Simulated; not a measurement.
Basis-set extrapolation for `C=C[Si@@H](O)[Si@H](O)Cl` (PBE0-D4/def2-TZVP geometry, frozen core). Multiplicity 1, RHF reference.

|  | def2-TZVPP | def2-QZVPP |
| --- | --- | --- |
| HF | -1267.176212 | -1267.217921 |
| MP2 correlation | -1.226248 | -1.325799 |
| CCSD(T) correlation | -1.338401 | not run |

Energies in hartree. Use E(X) = E(∞) + A·exp(−7.88·√X) for Hartree–Fock and E(X) = E(∞) + B·X^(−2.97) for correlation, with X = 3 and 4, and add CCSD(T) minus MP2 of the smaller set to the MP2 limit.

What is the CCSD(T) energy at the basis-set limit?

HF limit: -1267.217921 + (-0.041709) × 0.13774 = -1267.22367. MP2 limit: -1.325799 + (-0.099551) × 0.74074 = -1.39954. Higher-order term: -1.338401 − (-1.226248) = -0.11215. Total: -1268.73536 hartree, 6.01 eV below CCSD(T)/def2-TZVPP.

Wall-clock time of a run on this molecule: PBE0-D4/def2-TZVP relaxation, 69 s. It ran on one NVIDIA H100 GPU, with 2 threads of AMD EPYC 7R13. Shared host and GPU; development build.
